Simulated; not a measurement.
Reactions of C₂H₈GeO₂Si, SMILES `C=C[SiH](O)[GeH2][OH]`.

Computed with an electronic-structure code on PBE0-D4/def2-TZVP structures; ΔE is electronic, products minus reactants. CCSD(T)/CBS is the MP2 limit (def2-TZVPP, def2-QZVPP) plus CCSD(T) − MP2 in def2-TZVPP, frozen cores. This one scheme is used for every species, atoms too. Functionals use def2-TZVPP. Open shells (•) are unrestricted, without spin–orbit coupling. Spin–orbit coupling would lower the free atoms: a little for C, O, Si; clearly for Ge. Elements past krypton have def2 core potentials. Bonds to Ge, I are less sure, by a few kJ/mol each and by 10 to 20 or more in all where they break to atoms, as the def2 sets lack core-valence functions. Scalar relativity is left out up to krypton. Each species was taken in one conformer, which may not be the lowest.

| reaction | ωB97M-V (kJ/mol) | ωB97X-V (kJ/mol) |
| --- | --- | --- |
| `C=C[SiH](O)[GeH2][OH]` + `C[SiH](O)O` → `C=C[Si@@H](O)O[Si@@H](C)O` + `[OH][GeH3]` | -125 | -124 |
| `C=C[SiH](O)[GeH2][OH]` + `N[SiH](O)Cl` → `[OH][GeH2][NH][SiH](O)Cl` + `C=C[SiH2]O` | -23 | -24 |
| `C=C[SiH](O)[GeH2][OH]` + H₂O → `[OH][GeH2][SiH](O)O` + ethylene | -104 | -105 |
| `C=C[SiH](O)[GeH2][OH]` + `O[SiH2]S` → `C=C[SiH](O)S[SiH2]O` + `[OH][GeH3]` | -71 | -69 |
| `C=C[SiH](O)[GeH2][OH]` + H₂ → `[OH][GeH3]` + `C=C[SiH2]O` | -6 | -8 |
| `C=C[SiH](O)[GeH2][OH]` + HI → `C=C[SiH](O)I` + `[OH][GeH3]` | -85 | -84 |
| `C=C[SiH](O)[GeH2][OH]` → 2 C• + Ge• + 8 H• + 2 O• + Si• | 5106 | 5121 |
| `C=C[SiH](O)[GeH2][OH]` → `[GeH2]` + `C=C[SiH](O)O` | 75 | 93 |
| `C=C[SiH](O)[GeH2][OH]` + silanol → `[OH][GeH2][O][SiH3]` + `C=C[SiH2]O` | -45 | -48 |
| `C=C[SiH](O)[GeH2][OH]` + HCl → `[OH][GeH2][SiH](O)Cl` + ethylene | -104 | -104 |

(1) Give the CCSD(T)/CBS values in the same order. (An estimate is asked.)

Largest T1 diagnostic: 0.012, for `[OH][GeH2][SiH](O)O`.

Answers

(1) Computed: -122, -25, -99, -69, -3, -86, 5128, 85, -46, -102 kJ/mol.

Wall-clock times of runs on species here (2 to 18 atoms): PBE0-D4/def2-TZVPP single point (21 runs), 0.05 to 7 s each on 2 to 4 threads, plus one NVIDIA H100 GPU for 4 of the runs; PBE0-D4/def2-TZVP relaxation (21 runs), 0.15 to 87 s each on 2 to 4 threads, plus one NVIDIA H100 GPU for 5 of the runs. They ran on various AMD EPYC, Arm Neoverse and Intel Xeon processors (where recorded). Some hosts and some GPUs were shared, and the program was a development build.
